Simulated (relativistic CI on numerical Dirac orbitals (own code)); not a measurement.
Fl⁷⁷⁺: computed level list

Computed by Dirac-Coulomb-Breit CI, orbitals from a KLI potential per configuration, QED by a radiative potential, unscaled Slater integrals (own radial code, finite nucleus).

CI space (outside the closed core [Ar] 3d10): 4s²4p⁶4d, 4s²4p⁶4f, 4s²4p⁵4d², 4s²4p⁵4d4f, 4s4p⁶4d², 4s4p⁶4d4f, 4s²4p⁶5s, 4s²4p⁶5p, 4s²4p⁵4d5s, 4s²4p⁶5d, 4s²4p⁶5f, 4s²4p⁶5g, 4s²4p⁵4d5p, 4s4p⁶4f5s, 4p⁶4d²4f, 4s²4p⁶6s, 4s²4p⁵4d5d, 4p⁶4d³, 4p⁵4d⁴, 4p⁵4d³4f, 4p⁶4d4f², 4p⁶4f³, 4p⁵4d²4f², 4p⁵4d4f³, 4p⁶4f²5s, 4s4p⁶4f², 4s4p⁵4f³, 4s4p⁶4f5p, 4s4p⁵4f²5p, 4p⁶4f²5p. Double excitations out of closed p, d and f shells are left out; levels of such configurations are missing from the list, as are those of other unlisted configurations, and high levels can miss mixing partners. These lack a partner that the ground configuration has and come out too high: 4s²4p⁵4d5s, 4s²4p⁵4d5p, 4s²4p⁵4d5d, 4s²4p⁶5d, 4s²4p⁶5f.

The lowest level is 4s²4p⁶4d ²D3/2, with 100 % of that term; Hund's rules for 4s²4p⁶4d give ²D with J = 3/2, in agreement.

| No. | Configuration | Term | J | E (10³ cm⁻¹) | % | Next component (%) | Landé g | Lifetime (s) |
| --- | --- | --- | --- | --- | --- | --- | --- | --- |
| 1 | 4s²4p⁶4d | ²D | 3/2 | 0.0 | 100 |  | 0.784 |  |
| 2 | 4s²4p⁶4d | ²D | 5/2 | 1442.8 | 100 |  | 1.186 | 3.14e-08 |
| 3 | 4s²4p⁵4d² | ⁴D° | 3/2 | 2492.7 | 33 | 27 ⁴F° | 0.934 | 7.21e-11 |
| 4 | 4s²4p⁵4d² | ⁴D° | 1/2 | 2533.8 | 75 | 22 ²P° | 0.192 | 1.09e-11 |
| 5 | 4s²4p⁵4d² | ⁴F° | 5/2 | 2551.6 | 31 | 24 ²D° | 0.993 | 2.02e-11 |
| 6 | 4s²4p⁵4d² | ²G° | 7/2 | 2561.4 | 35 | 28 ²F° | 1.012 | 1.76e-07 |
| 7 | 4s²4p⁵4d² | ²P° | 3/2 | 2701.5 | 37 | 18 ⁴P° | 1.304 | 5.03e-11 |
| 8 | 4s²4p⁵4d² | ⁴D° | 5/2 | 3887.4 | 46 | 20 ²F° | 1.257 | 4.12e-10 |
| 9 | 4s²4p⁵4d² | ⁴G° | 9/2 | 3929.6 | 69 | 21 ²G° | 1.160 | 2.28e-08 |
| 10 | 4s²4p⁵4d² | ⁴F° | 7/2 | 3948.9 | 43 | 30 ⁴D° | 1.231 | 2.43e-11 |
| 11 | 4s²4p⁵4d² | ⁴D° | 3/2 | 3982.4 | 47 | 33 ²D° | 1.096 | 1.10e-11 |
| 12 | 4s²4p⁵4d² | ⁴P° | 5/2 | 3986.2 | 36 | 33 ²F° | 1.195 | 2.13e-11 |
| 13 | 4s²4p⁵4d² | ²H° | 11/2 | 3997.1 | 77 | 23 ⁴G° | 1.119 | 1.41e-05 |
| 14 | 4s²4p⁵4d² | ²G° | 7/2 | 4006.7 | 45 | 30 ²F° | 1.066 | 4.75e-10 |
| 15 | 4s²4p⁵4d² | ²S° | 1/2 | 4042.3 | 37 | 29 ⁴P° | 1.613 | 2.44e-09 |
| 16 | 4s²4p⁵4d² | ²G° | 7/2 | 4081.3 | 35 | 32 ²F° | 1.111 | 5.84e-11 |
| 17 | 4s²4p⁵4d² | ⁴D° | 5/2 | 4084.9 | 47 | 39 ²D° | 1.231 | 2.54e-11 |
| 18 | 4s²4p⁵4d² | ⁴S° | 3/2 | 4109.9 | 39 | 28 ²D° | 1.469 | 3.90e-11 |
| 19 | 4s²4p⁵4d² | ²G° | 9/2 | 4116.9 | 66 | 20 ²H° | 1.084 | 6.16e-07 |
| 20 | 4s²4p⁵4d² | ²F° | 5/2 | 4154.0 | 45 | 41 4s²4p⁶4f ²F° | 0.881 | 1.05e-12 |
| 21 | 4s²4p⁵4d² | ²D° | 3/2 | 4315.0 | 48 | 23 ⁴F° | 0.865 | 1.62e-13 |
| 22 | 4s²4p⁵4d² | ²P° | 1/2 | 4382.9 | 74 | 20 ⁴D° | 0.617 | 1.44e-13 |
| 23 | 4s²4p⁶4f | ²F° | 5/2 | 4619.6 | 57 | 33 4s²4p⁵4d² ²F° | 0.864 | 1.05e-13 |
| 24 | 4s²4p⁶4f | ²F° | 7/2 | 4853.9 | 94 | 3 4s²4p⁵4d² ⁴D° | 1.139 | 1.76e-12 |
| 25 | 4s²4p⁵4d² | ⁴G° | 11/2 | 5364.4 | 77 | 23 ²H° | 1.216 | 1.68e-08 |
| 26 | 4s²4p⁵4d² | ²D° | 5/2 | 5412.0 | 53 | 18 ⁴P° | 1.203 | 3.35e-10 |
| 27 | 4s²4p⁵4d² | ⁴F° | 9/2 | 5437.1 | 53 | 41 ²G° | 1.202 | 1.56e-08 |
| 28 | 4s²4p⁵4d² | ²F° | 7/2 | 5473.5 | 49 | 42 ⁴D° | 1.234 | 1.92e-12 |
| 29 | 4s²4p⁵4d² | ²P° | 1/2 | 5500.7 | 60 | 26 ²S° | 1.083 | 9.41e-11 |
| 30 | 4s²4p⁵4d² | ²P° | 3/2 | 5646.7 | 54 | 23 ²D° | 1.281 | 8.20e-10 |

Energies count from the lowest computed level; ° marks odd parity; lifetimes are radiative, by E1, M1, E2, M2, E3 decay to levels of this space only.

The mean weight of the leading LS term, summed over parents, in these 30 levels is 55 %, and that of the leading jj configuration (from the same eigenvectors) 96 %, so jj coupling describes them better and the LS labels are nominal.

At this charge energies of transitions that change n are usually good to better than 1 %, and those within a shell (Δn = 0) to a few per cent.

LS names give the leading component of a level, which can be under half, so a name can repeat, a term be missing and a line seem to break the LS rules.

Timing: the calculation behind this needed 13 s of wall time on one thread of Arm Neoverse V2. The host was shared with other jobs.
